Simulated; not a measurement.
Born–Oppenheimer molecular dynamics of C2H8ClGa (12 atoms, charge 0, multiplicity 1). It starts at the highest image of a converged band. Of that band: A vibrational analysis at the climbing image gives one clearly imaginary mode, 507i cm⁻¹, and a faint second one (25i cm⁻¹) that may be numerical noise or a soft torsion: probably a first-order saddle point.

Method: RKS PBE0-D4/def2-SVP.

```yaml
ensemble: NVE (velocity Verlet)
time_step: 0.5 fs
steps_asked: 200
starting_velocities_drawn_for: 300 K
seed: 9514
```

Frames 1 fs apart, positions in Å, forces in eV/Å.

Velocities at 45 fs (Å/ps):

```
Ga 0.09 2.65 -2.32
Cl -0.61 -1.38 2.90
C -2.50 -1.16 -0.08
H -0.37 -5.59 6.84
H 0.88 -15.34 -3.49
H -0.19 -12.62 0.10
C 1.83 -4.46 3.30
H -7.40 -8.18 -12.53
H 4.85 -11.25 4.91
H 7.73 -6.51 -1.26
H 22.96 -5.50 4.46
H -5.07 -2.46 21.17
```

```xyz
12
Properties=species:S:1:pos:R:3:forces:R:3 time_fs=45 energy_less_start_eV=0.189 T=155
Ga 0.041 0.613 -0.360 -0.38 1.13 0.29
Cl -0.040 -0.011 2.304 0.33 0.87 0.09
C 1.760 -0.133 -0.952 0.52 0.69 -0.47
H 1.755 -1.210 -0.857 0.04 -0.70 0.13
H 1.798 0.066 -2.045 -0.05 -0.04 0.13
H 2.725 0.263 -0.557 -0.64 -0.08 0.11
C -1.753 -0.127 -0.888 -0.14 1.79 0.18
H -1.842 -1.193 -0.936 0.10 -1.05 -0.07
H -2.480 0.251 -0.140 0.17 -0.20 -0.05
H -2.123 0.308 -1.846 0.38 -0.22 0.22
H 0.042 2.221 0.328 0.00 -1.21 -0.58
H 0.295 1.276 2.193 -0.33 -0.97 0.02
12
Properties=species:S:1:pos:R:3:forces:R:3 time_fs=46 energy_less_start_eV=0.149 T=185
Ga 0.041 0.616 -0.362 -0.33 1.04 0.31
Cl -0.041 -0.012 2.307 0.28 0.69 0.12
C 1.758 -0.134 -0.952 0.44 0.25 -0.50
H 1.755 -1.219 -0.849 0.00 -0.42 0.11
H 1.799 0.050 -2.047 -0.04 -0.02 0.15
H 2.722 0.250 -0.556 -0.52 0.03 0.13
C -1.752 -0.131 -0.885 -0.06 1.31 0.04
H -1.849 -1.206 -0.949 0.18 -0.65 -0.01
H -2.475 0.238 -0.135 0.06 -0.14 0.00
H -2.114 0.301 -1.846 0.33 -0.15 0.23
H 0.065 2.210 0.329 -0.06 -1.15 -0.58
H 0.288 1.269 2.214 -0.27 -0.80 0.01
12
Properties=species:S:1:pos:R:3:forces:R:3 time_fs=47 energy_less_start_eV=0.099 T=224
Ga 0.041 0.619 -0.365 -0.27 0.88 0.29
Cl -0.041 -0.013 2.310 0.17 0.30 0.15
C 1.756 -0.134 -0.953 0.23 -0.36 -0.49
H 1.755 -1.232 -0.841 -0.03 0.00 0.06
H 1.799 0.035 -2.049 -0.02 0.01 0.11
H 2.714 0.238 -0.554 -0.28 0.17 0.20
C -1.750 -0.133 -0.881 0.06 0.54 -0.05
H -1.854 -1.225 -0.962 0.28 -0.04 0.08
H -2.469 0.225 -0.130 -0.08 -0.06 0.08
H -2.101 0.292 -1.844 0.22 -0.04 0.14
H 0.087 2.187 0.325 -0.11 -1.00 -0.55
H 0.279 1.255 2.236 -0.16 -0.41 -0.01
12
Properties=species:S:1:pos:R:3:forces:R:3 time_fs=48 energy_less_start_eV=0.070 T=246
Ga 0.041 0.622 -0.367 -0.22 0.63 0.22
Cl -0.042 -0.014 2.313 0.02 -0.25 0.17
C 1.754 -0.135 -0.954 -0.03 -0.94 -0.46
H 1.754 -1.244 -0.832 -0.06 0.38 0.01
H 1.800 0.019 -2.049 0.01 0.04 0.04
H 2.703 0.227 -0.550 0.00 0.32 0.28
C -1.748 -0.136 -0.878 0.20 -0.20 -0.07
H -1.856 -1.244 -0.974 0.36 0.54 0.17
H -2.463 0.211 -0.125 -0.21 0.00 0.13
H -2.087 0.283 -1.841 0.10 0.09 -0.01
H 0.108 2.156 0.316 -0.15 -0.75 -0.47
H 0.268 1.236 2.257 -0.01 0.14 -0.01
12
Properties=species:S:1:pos:R:3:forces:R:3 time_fs=49 energy_less_start_eV=0.068 T=248
Ga 0.041 0.625 -0.369 -0.18 0.28 0.11
Cl -0.042 -0.015 2.316 -0.12 -0.82 0.18
C 1.752 -0.137 -0.955 -0.25 -1.34 -0.40
H 1.753 -1.253 -0.823 -0.08 0.62 -0.04
H 1.800 0.004 -2.050 0.04 0.07 -0.05
H 2.692 0.219 -0.544 0.22 0.43 0.33
C -1.746 -0.138 -0.875 0.32 -0.72 -0.03
H -1.855 -1.259 -0.984 0.42 0.90 0.25
H -2.460 0.197 -0.118 -0.28 0.05 0.13
H -2.071 0.275 -1.838 -0.03 0.22 -0.15
H 0.128 2.117 0.303 -0.19 -0.39 -0.33
H 0.258 1.220 2.278 0.14 0.70 -0.01
12
Properties=species:S:1:pos:R:3:forces:R:3 time_fs=50 energy_less_start_eV=0.076 T=242
Ga 0.041 0.628 -0.371 -0.16 -0.20 -0.06
Cl -0.043 -0.017 2.319 -0.21 -1.19 0.17
C 1.750 -0.140 -0.957 -0.34 -1.46 -0.30
H 1.751 -1.256 -0.814 -0.09 0.66 -0.06
H 1.800 -0.011 -2.050 0.08 0.10 -0.11
H 2.684 0.215 -0.534 0.29 0.47 0.30
C -1.744 -0.141 -0.872 0.37 -0.89 0.05
H -1.850 -1.265 -0.992 0.44 0.99 0.30
H -2.459 0.183 -0.110 -0.27 0.06 0.06
H -2.056 0.268 -1.836 -0.14 0.30 -0.23
H 0.146 2.074 0.286 -0.20 0.10 -0.12
H 0.248 1.209 2.299 0.23 1.08 0.01
12
Properties=species:S:1:pos:R:3:forces:R:3 time_fs=51 energy_less_start_eV=0.080 T=238
Ga 0.041 0.631 -0.373 -0.17 -0.76 -0.29
Cl -0.043 -0.018 2.322 -0.21 -1.19 0.16
C 1.748 -0.144 -0.959 -0.25 -1.30 -0.18
H 1.748 -1.254 -0.806 -0.09 0.49 -0.05
H 1.802 -0.024 -2.052 0.12 0.12 -0.14
H 2.678 0.215 -0.522 0.19 0.43 0.19
C -1.741 -0.145 -0.868 0.35 -0.71 0.12
H -1.841 -1.261 -0.997 0.43 0.80 0.30
H -2.461 0.170 -0.102 -0.20 0.05 -0.07
H -2.042 0.265 -1.837 -0.20 0.32 -0.20
H 0.163 2.033 0.268 -0.19 0.69 0.13
H 0.241 1.209 2.320 0.23 1.07 0.03
12
Properties=species:S:1:pos:R:3:forces:R:3 time_fs=52 energy_less_start_eV=0.091 T=230
Ga 0.041 0.634 -0.376 -0.20 -1.34 -0.52
Cl -0.044 -0.020 2.325 -0.12 -0.81 0.15
C 1.746 -0.149 -0.961 -0.06 -0.89 -0.08
H 1.745 -1.246 -0.798 -0.08 0.15 -0.01
H 1.804 -0.037 -2.055 0.15 0.13 -0.11
H 2.673 0.220 -0.507 -0.04 0.32 0.02
C -1.739 -0.149 -0.865 0.28 -0.21 0.15
H -1.828 -1.250 -1.000 0.38 0.34 0.26
H -2.465 0.158 -0.094 -0.09 0.03 -0.22
H -2.029 0.265 -1.839 -0.21 0.29 -0.06
H 0.177 1.998 0.252 -0.16 1.29 0.40
H 0.235 1.218 2.342 0.14 0.68 0.04
12
Properties=species:S:1:pos:R:3:forces:R:3 time_fs=53 energy_less_start_eV=0.120 T=208
Ga 0.041 0.637 -0.378 -0.23 -1.77 -0.69
Cl -0.044 -0.022 2.329 0.02 -0.22 0.15
C 1.743 -0.155 -0.964 0.16 -0.35 -0.01
H 1.740 -1.237 -0.790 -0.06 -0.27 0.04
H 1.808 -0.048 -2.059 0.17 0.14 -0.04
H 2.668 0.227 -0.493 -0.28 0.19 -0.16
C -1.736 -0.154 -0.861 0.21 0.50 0.12
H -1.811 -1.236 -1.000 0.33 -0.27 0.18
H -2.470 0.145 -0.088 0.00 0.02 -0.34
H -2.019 0.267 -1.842 -0.20 0.21 0.13
H 0.190 1.975 0.239 -0.12 1.74 0.60
H 0.231 1.234 2.363 0.01 0.09 0.02
12
Properties=species:S:1:pos:R:3:forces:R:3 time_fs=54 energy_less_start_eV=0.149 T=186
Ga 0.041 0.639 -0.380 -0.24 -1.93 -0.74
Cl -0.045 -0.025 2.332 0.14 0.35 0.17
C 1.741 -0.161 -0.966 0.32 0.14 0.00
H 1.735 -1.231 -0.782 -0.04 -0.63 0.10
H 1.813 -0.058 -2.063 0.17 0.13 0.05
H 2.661 0.237 -0.480 -0.45 0.06 -0.31
C -1.732 -0.158 -0.858 0.15 1.18 0.06
H -1.791 -1.225 -0.998 0.28 -0.84 0.09
H -2.474 0.134 -0.086 0.06 0.01 -0.40
H -2.011 0.271 -1.843 -0.18 0.10 0.32
H 0.202 1.969 0.232 -0.10 1.90 0.67
H 0.228 1.252 2.385 -0.11 -0.48 -0.01
12
Properties=species:S:1:pos:R:3:forces:R:3 time_fs=55 energy_less_start_eV=0.141 T=192
Ga 0.040 0.642 -0.383 -0.21 -1.74 -0.63
Cl -0.046 -0.027 2.335 0.22 0.75 0.19
C 1.739 -0.167 -0.968 0.36 0.42 0.00
H 1.730 -1.230 -0.773 -0.02 -0.78 0.12
H 1.820 -0.066 -2.067 0.17 0.11 0.13
H 2.650 0.247 -0.470 -0.50 -0.03 -0.39
C -1.729 -0.161 -0.854 0.13 1.53 -0.04
H -1.768 -1.221 -0.995 0.24 -1.11 0.02
H -2.478 0.121 -0.087 0.07 0.01 -0.37
H -2.004 0.277 -1.842 -0.16 0.00 0.43
H 0.213 1.981 0.231 -0.11 1.70 0.58
H 0.223 1.264 2.407 -0.19 -0.87 -0.04
12
Properties=species:S:1:pos:R:3:forces:R:3 time_fs=56 energy_less_start_eV=0.086 T=234
Ga 0.040 0.644 -0.385 -0.13 -1.28 -0.41
Cl -0.046 -0.029 2.339 0.25 0.91 0.21
C 1.737 -0.172 -0.970 0.27 0.38 0.00
H 1.724 -1.237 -0.763 0.01 -0.64 0.09
H 1.829 -0.074 -2.070 0.15 0.09 0.18
H 2.633 0.257 -0.464 -0.42 -0.07 -0.37
C -1.726 -0.163 -0.850 0.16 1.38 -0.15
H -1.743 -1.228 -0.992 0.22 -0.92 0.01
H -2.482 0.110 -0.092 0.01 0.03 -0.27
H -1.999 0.282 -1.837 -0.15 -0.07 0.43
H 0.222 2.009 0.236 -0.16 1.23 0.37
H 0.216 1.268 2.429 -0.22 -1.03 -0.08
```

Of the whole run (100 fs, mean temperature of the second half 216 K): The conserved energy stayed within 0.13 meV per atom of its start (net change 0.065 meV per atom), so the integration is sound. A run of 0.1 ps of so small a system gives no equilibrium averages. The orbitals stay closed-shell, which can raise the energy where a bond breaks towards radicals; this wasn't checked here.

Run time: 5.5 min on 4 threads of Arm Neoverse V2 (shared host), peak memory 0.3 GiB.
